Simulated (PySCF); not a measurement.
Results of a calculation; reference values are marked as such.
CH3F2GeO

CH3F2GeO is a small molecule (built as: C site whose three back bonds go to OGeH3, F, F), neutral, doublet. The structure, one conformer, was relaxed in the gas phase by PBE0-D3(BJ)/def2-SVP. No frequency run checks that it is a minimum.

SMILES: F[C](F)[O][GeH3]

Coordinates in Å:
```
C1      1.550    0.244    0.438
O2      0.699    0.452   -0.537
Ge3    -1.088    0.052   -0.443
F4      0.976    0.061    1.637
F5      2.409   -0.747    0.219
H6     -1.234   -1.416   -0.018
H7     -1.537    0.305   -1.882
H8     -1.729    1.020    0.557
```

EPR values by unrestricted B3LYP, IGLO-III on C F O, def2-TZVP-core on Ge, pcH-1 on H (-core: s and p functions uncontracted, three tight s functions added).

(1) Predict g and the largest hyperfine couplings. Where does the spin sit?

(2) How do the isotropic couplings move with BHandHLYP?

Answers

(1) g = 2.0024, 2.0039, 2.0052. The spin sits on C1 (86 %, bonded to 2 F + 1 O) by Mulliken populations.
```csv
atom,isotope,isotropic (MHz),"dipolar, principal values (MHz)"
F5,19F,456.8,"-195.0, -185.3, 380.3"
C1,13C,656.2,"-65.8, -64.7, 130.5"
F4,19F,394.5,"-163.4, -152.8, 316.2"
O2,17O,-119.3,"-28.2, 13.3, 14.9"
H6,1H,18.6,"-2.0, -1.0, 3.0"
Ge3,73Ge,-13.8,"-5.4, 2.5, 2.9"
```

(2) F5 456.8 to 465.2 MHz, C1 656.2 to 697.1 MHz, F4 394.5 to 413.7 MHz, O2 -119.3 to -108.3 MHz.

Hyperfine couplings lack scalar relativity, which matters from Cu on.

The 2 runs behind this took 100 s in all, one thread each of AMD EPYC 9R45 96-Core on a shared host, launched as `OMP_NUM_THREADS=1 python cluster_run.py task.json out`.
